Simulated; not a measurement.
Reactions of `[AlH2][SiH2][SiH2][SiH3]`.

Computed with an electronic-structure code on PBE0-D4/def2-TZVP structures; ΔE is electronic, products minus reactants. CCSD(T)/CBS is the MP2 limit (def2-TZVPP, def2-QZVPP) plus CCSD(T) − MP2 in def2-TZVPP, frozen cores. This one scheme is used for every species. DFT in def2-TZVPP. Elements past krypton have def2 core potentials. For In outer-core shells are correlated without core-valence functions, which leaves a few kJ/mol of doubt a bond. One conformer a species, not always the lowest. Close contacts that the SMILES don't draw, and that count in the energies: H···Al 2.01 Å in `[AlH2][SiH2][SiH2][SiH3]`.

```json
{"reaction": "`[AlH2][SiH2][SiH2][SiH3]` + CH₃NH₂ → `CN[SiH2][AlH2]` + `[SiH3][SiH3]`", "PBE0-D4 (kcal/mol)": "3.8", "HF/CBS(def2) (kcal/mol)": "-10.6", "r2SCAN-D4 (kcal/mol)": "2.0", "ωB97M-V (kcal/mol)": "-0.7", "CCSD(T)/CBS(def2) (kcal/mol)": "-0.2"}
{"reaction": "`[AlH2][SiH2][SiH2][SiH3]` + CH₃SH → `CS[SiH3]` + `[AlH2][SiH2][SiH3]`", "PBE0-D4 (kcal/mol)": "-5.8", "HF/CBS(def2) (kcal/mol)": "-16.5", "r2SCAN-D4 (kcal/mol)": "-7.2", "ωB97M-V (kcal/mol)": "-8.8", "CCSD(T)/CBS(def2) (kcal/mol)": "-8.8"}
{"reaction": "`[AlH2][SiH2][SiH2][SiH3]` + `N=C(N)O` → `N=C(O)[NH][AlH2]` + `[SiH3][SiH2][SiH3]`", "PBE0-D4 (kcal/mol)": "-16.0", "HF/CBS(def2) (kcal/mol)": "-29.2", "r2SCAN-D4 (kcal/mol)": "-18.7", "ωB97M-V (kcal/mol)": "-21.2", "CCSD(T)/CBS(def2) (kcal/mol)": "-21.1"}
{"reaction": "`[AlH2][SiH2][SiH2][SiH3]` + `[NH2][In]([OH])[SH]` → `[NH2][In]([SH])[O][SiH3]` + `[AlH2][SiH2][SiH3]`", "PBE0-D4 (kcal/mol)": "-15.5", "HF/CBS(def2) (kcal/mol)": "-34.4", "r2SCAN-D4 (kcal/mol)": "-18.3", "ωB97M-V (kcal/mol)": "-20.9", "CCSD(T)/CBS(def2) (kcal/mol)": "-21.3"}
{"reaction": "`[AlH2][SiH2][SiH2][SiH3]` + `O[SiH2]O` → `O[SiH2]O[SiH2][SiH3]` + `[AlH2][SiH3]`", "PBE0-D4 (kcal/mol)": "-10.8", "HF/CBS(def2) (kcal/mol)": "-29.6", "r2SCAN-D4 (kcal/mol)": "-13.3", "ωB97M-V (kcal/mol)": "-16.0", "CCSD(T)/CBS(def2) (kcal/mol)": "-15.8"}
{"reaction": "`[AlH2][SiH2][SiH2][SiH3]` + `O=CO` → `[AlH2][SiH3]` + `O=CO[SiH2][SiH3]`", "PBE0-D4 (kcal/mol)": "-5.6", "HF/CBS(def2) (kcal/mol)": "-22.8", "r2SCAN-D4 (kcal/mol)": "-8.5", "ωB97M-V (kcal/mol)": "-11.5", "CCSD(T)/CBS(def2) (kcal/mol)": "-11.4"}
{"reaction": "`[AlH2][SiH2][SiH2][SiH3]` + CH₃OH → `CO[SiH2][AlH2]` + `[SiH3][SiH3]`", "PBE0-D4 (kcal/mol)": "-6.4", "HF/CBS(def2) (kcal/mol)": "-24.5", "r2SCAN-D4 (kcal/mol)": "-9.1", "ωB97M-V (kcal/mol)": "-12.1", "CCSD(T)/CBS(def2) (kcal/mol)": "-11.5"}
{"reaction": "`[AlH2][SiH2][SiH2][SiH3]` + `CC=N` → `N=CC[SiH2][SiH3]` + `[AlH2][SiH3]`", "PBE0-D4 (kcal/mol)": "11.3", "HF/CBS(def2) (kcal/mol)": "1.1", "r2SCAN-D4 (kcal/mol)": "10.2", "ωB97M-V (kcal/mol)": "7.8", "CCSD(T)/CBS(def2) (kcal/mol)": "8.1"}
{"reaction": "`[AlH2][SiH2][SiH2][SiH3]` + `N[SiH2]F` → `F[SiH2][NH][AlH2]` + `[SiH3][SiH2][SiH3]`", "PBE0-D4 (kcal/mol)": "-15.1", "HF/CBS(def2) (kcal/mol)": "-28.6", "r2SCAN-D4 (kcal/mol)": "-18.1", "ωB97M-V (kcal/mol)": "-20.2", "CCSD(T)/CBS(def2) (kcal/mol)": "-20.0"}
{"reaction": "`[AlH2][SiH2][SiH2][SiH3]` + CH₃SH → `C[S][AlH2]` + `[SiH3][SiH2][SiH3]`", "PBE0-D4 (kcal/mol)": "-18.9", "HF/CBS(def2) (kcal/mol)": "-29.4", "r2SCAN-D4 (kcal/mol)": "-21.1", "ωB97M-V (kcal/mol)": "-22.3", "CCSD(T)/CBS(def2) (kcal/mol)": "-22.2"}
```

Largest T1 diagnostic: 0.016, for `O=CO`.

Wall times of runs on species here (5 to 14 atoms): PBE0-D4/def2-TZVPP single point (24 runs), 0.35 to 15 s each on 2 to 4 threads; B97M-V/def2-TZVPP single point (20 runs), 0.9 to 28 s each on 2 to 4 threads; wB97M-V/def2-TZVPP single point (24 runs), 1.1 to 43 s each on 2 to 4 threads; CCSD(T)/def2-TZVPP single point (24 runs), 1.4 s to 14 min each on 2 to 4 threads, plus one NVIDIA H100 GPU for 2 of the runs; PBE0-D4/def2-TZVP relaxation (24 runs), 2.7 s to 1.7 min each on 2 to 4 threads, plus one NVIDIA H100 GPU for one of the runs; PBE0-D4/def2-TZVP vibrational analysis (19 runs), 7.5 s to 4 min each on 2 to 4 threads. They ran on various AMD EPYC, Arm Neoverse and Intel Xeon processors (where recorded). Some hosts and some GPUs were shared, so the times are rough. The program was a development build.
